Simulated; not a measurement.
Exchange energies: the exact (Fock) value of the Kohn-Sham orbitals and density-functional approximations, as 100 (|E| - |E exact|)/|E exact|, negative where the magnitude is too small. Species: Tb4+ [Xe] 4f7; Ac+ [Rn] 7s2; Cs [Xe] 6s1; Cd2+ [Kr] 4d10; Am2+ [Rn] 5f7. Calculated with a radial shooting solver on a logarithmic mesh with Libxc functionals: non-relativistic Kohn-Sham, exchange-only B88, spin-polarised, spherical densities, point nucleus. Every spin shell is full or empty, so the densities are truly spherical. Functionals are evaluated on that one density, not self-consistently.

| functional | Tb4+ | Ac+ | Cs | Cd2+ | Am2+ |
|---|---|---|---|---|---|
| exact (hartree) | -241.360 | -408.150 | -184.005 | -148.446 | -454.522 |
| LDA | -4.21 | -3.67 | -4.69 | -4.95 | -3.52 |
| RPBE | -0.15 | -0.27 | -0.26 | -0.24 | -0.23 |
| WC | -0.65 | -0.63 | -0.83 | -0.89 | -0.58 |
| AM05 | -3.95 | -3.49 | -4.39 | -4.59 | -3.35 |
| B86b | +0.08 | -0.04 | -0.02 | -0.01 | -0.01 |
| revTPSS | -0.84 | -0.93 | -0.94 | -0.91 | -0.89 |
| TASK | -1.97 | -1.80 | -2.21 | -2.25 | -1.70 |
| MVS | +0.12 | +0.02 | +0.05 | +0.08 | +0.04 |

Run times: 5 timed runs behind this took 0.27 to 0.46 s of wall time each (median 0.35 s), on one thread (processor not recorded).
